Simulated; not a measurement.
Species: Bh+. Configuration: [Rn] 5f14 6d4 7s2 (the NIST ground configuration). All-electron calculation, scalar-relativistic Kohn-Sham, LDA (Slater exchange, Perdew-Wang correlation), spin-unpolarised, spherical densities, finite nucleus; Fermi nuclear charge, rms radius 5.97 fm (estimated from 0.836 A^(1/3) + 0.57 fm). Program: a radial shooting solver on a logarithmic mesh with Libxc functionals.

Local quantities along the radius. ELF = 1/(1 + alpha^2) is the electron localisation function; alpha = (tau - tau_W)/tau_unif compares the Pauli kinetic energy density with that of the uniform gas. tau is taken from the large components.

```
   r/bohr * ELF (the largest magnitude, 1, reaches the edge; | marks zero)
0.0007464 |                                                      *
  0.00102 |                                                      *
 0.001393 |                                                      *
 0.001903 |                                                      *
   0.0026 |                                                      *
 0.003552 |                                                      *
 0.004852 |                                                     *
 0.006629 |                                                  *
 0.009056 |                                      *
  0.01237 |                     *
   0.0169 |                   *
  0.02309 |                                *
   0.0313 |                                        *
  0.04275 |                                 *
  0.05841 |                  *
   0.0798 |                              *
    0.109 |                                     *
   0.1489 |                   *
   0.2035 |                             *
    0.278 |                                    *
   0.3797 |                *
   0.5188 |                               *
   0.7087 |                               *
   0.9682 |                        *
    1.312 |                          *
    1.793 |                    *
    2.449 |                   *
    3.346 |                    *
    4.571 |      *
    6.245 *
    8.531 *
```

On this mesh the ELF has minima near r = 0.014, 0.058, 0.15, 0.38, 2.1 bohr, which separate the shells, and maxima near 0.031 (0.75), 0.11 (0.68), 0.24 (0.69), 0.60 (0.64), 1.3 (0.49), 2.9 (0.40).

Self-consistent cycle (total energy in hartree, residual of the potential): 1: -41450.13730, 2e+01; 2: -41461.94712, 1e+01; 3: -41461.08458, 2e+00; 4: -41459.91286, 2e-01; 5: -41459.91758, 2e-01; 6: -41459.91244, 5e-03; 7: -41459.91373, 7e-04; 8: -41459.91372, 9e-04; 9: -41459.91374, 4e-04; 10: -41459.91374, 9e-05; 11: -41459.91374, 2e-05; 12: -41459.91374, 5e-07; 13: -41459.91374, 2e-08.

Run time: the calculation behind this needed 0.24 s of wall time on one thread (processor not recorded).
